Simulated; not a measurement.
Breaking the Al1–Br4 bond in AlBrH2 (SMILES [AlH2][Br]) (multiplicity 1 held, fragments rigid). Energies count from the point at 2.267 Å.
Geometry at that point (charge 0, multiplicity 1):
```xyz
4

Al    -0.83541    -1.29867     0.20638
H     -0.32445    -2.32949     1.27377
H     -2.12574    -1.47941    -0.66847
Br     0.38030     0.59119    -0.09395
```

```csv
level,energy at R = 7.255 Å (eV),cost
R-HF/def2-SVP,6.739,-
U-HF/def2-SVP,3.694,-
R-MP2/def2-SVP,5.554,-
U-MP2/def2-SVP,4.567,-
R-SCS-MP2/def2-SVP,5.282,-
U-SCS-MP2/def2-SVP,4.486,-
R-CCSD/def2-SVP,5.126,-
U-CCSD/def2-SVP,4.398,-
R-CCSD(T)/def2-SVP,1.431,-
U-CCSD(T)/def2-SVP,4.449,-
R-CCSDT/def2-SVP,4.482,-
R-CCSDT(Q)/def2-SVP,4.174,-
"CASSCF(6,4)/def2-SVP",4.063,-
"SC-NEVPT2 on CASSCF(6,4)/def2-SVP",4.477,×1
"FIC-NEVPT4(SD) on CASSCF(6,4)/def2-SVP",4.464,×1
"FIC-MRCISD on CASSCF(6,4)/def2-SVP",4.394,-
"FIC-MRCISD+Q on CASSCF(6,4)/def2-SVP",4.437,×1
```

The rows run from 1.431 (R-CCSD(T)/def2-SVP) to 6.739 eV (R-HF/def2-SVP). In def2-SVP the value moves R-HF 6.739, R-MP2 5.554, R-CCSD 5.126, R-CCSD(T) 1.431, a shift of -5.307 from R-HF to R-CCSD(T). At this stretch restricted coupled cluster has broken down: R-CCSD ends too high and R-CCSD(T) has turned over and fallen far too low (U-CCSD(T) gives 4.449 and FIC-MRCISD+Q 4.437 eV), so both values are failures of the method and not the bond's true energy.

R- and RO- levels are restricted; in cc, def2 and unpolarised 6-31G sets they are followed outwards from rest. U- levels take the lowest unrestricted solution at each point, which mixes spins at long bonds. Active spaces are followed from a long bond inwards. Levels need not reach the same state.

Frozen-core correlation. Filled d and f shells under p-block atoms count as core.

Doubts at one or more of the structures used: a restricted determinant that unrestricted orbitals would lower (R-HF/def2-SVP, R-MP2/def2-SVP, R-SCS-MP2/def2-SVP, R-CCSD/def2-SVP, R-CCSD(T)/def2-SVP, R-CCSDT/def2-SVP, R-CCSDT(Q)/def2-SVP); a spin-contaminated determinant (U-HF/def2-SVP, U-MP2/def2-SVP, U-SCS-MP2/def2-SVP, U-CCSD/def2-SVP, U-CCSD(T)/def2-SVP); other coupled-cluster roots lie near (R-CCSD/def2-SVP, R-CCSD(T)/def2-SVP, R-CCSDT/def2-SVP, R-CCSDT(Q)/def2-SVP); T1 above 0.05 (R-CCSD/def2-SVP, R-CCSD(T)/def2-SVP, R-CCSDT/def2-SVP, R-CCSDT(Q)/def2-SVP); active orbitals that take no part (CASSCF(6,4)/def2-SVP, SC-NEVPT2 on CASSCF(6,4)/def2-SVP, FIC-NEVPT4(SD) on CASSCF(6,4)/def2-SVP, FIC-MRCISD on CASSCF(6,4)/def2-SVP, FIC-MRCISD+Q on CASSCF(6,4)/def2-SVP).

The values were computed with an electronic-structure code (Gaussian orbitals). Each number belongs to the level named beside it.

Costs are rough ratios of core time to FIC-MRCISD+Q on CASSCF(6,4)/def2-SVP (about 3 s over the structures, on one shared machine); a dash marks a level with no comparable run of its own.

The program is an electronic-structure code.
